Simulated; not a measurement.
Species: a nucleus of charge 99.8 with 98 electrons. Configuration: [Rn] 5f11 7s1. Method: scalar-relativistic Kohn-Sham, r2SCAN, spin-polarised, spherical densities, finite nucleus; open shells are filled with parallel spins first (spin-orbit coupling, left out, can overturn this in heavy ions); meta-GGA in the generalised Kohn-Sham scheme; Fermi nuclear charge, rms radius 5.85 fm (estimated from 0.836 A^(1/3) + 0.57 fm); computed with a radial shooting solver on a logarithmic mesh with Libxc functionals.

Normalised radial functions P(r) = r R(r), r in bohr:

r           5f up  5f down
0.001513   0.0000   0.0000
0.002083   0.0000   0.0000
0.002846   0.0000   0.0000
0.003888   0.0000   0.0000
0.005355   0.0000   0.0000
0.007316   0.0001   0.0001
0.01007    0.0002   0.0002
0.01376    0.0007   0.0007
0.01895    0.0022   0.0022
0.02589    0.0063   0.0062
0.03566    0.0175   0.0174
0.04872    0.0444   0.0441
0.06709    0.1050   0.1042
0.09165    0.2147   0.2132
0.1262     0.3781   0.3754
0.1724     0.5251   0.5211
0.2356     0.5219   0.5176
0.3244     0.2193   0.2167
0.4432    -0.3301  -0.3289
0.6103    -0.8638  -0.8567
0.8338    -1.0477  -1.0376
1.148     -0.8758  -0.8722
1.569     -0.5646  -0.5721
2.16      -0.2833  -0.2952
2.951     -0.1123  -0.1210
4.064     -0.0323  -0.0355
5.553     -0.0061  -0.0066
7.647     -0.0005  -0.0004
10.45     0.0000  0.0000

5f up: eigenvalue -23.975 eV, 1 radial node at r = 0.371 bohr, <r> = 1.07 bohr, 90 % of the charge inside 1.70 bohr. 5f down: eigenvalue -21.451 eV, 1 radial node at r = 0.371 bohr, <r> = 1.09 bohr, 90 % of the charge inside 1.74 bohr.

Cost: the run behind this took 0.45 s of wall time on one thread (processor not recorded).
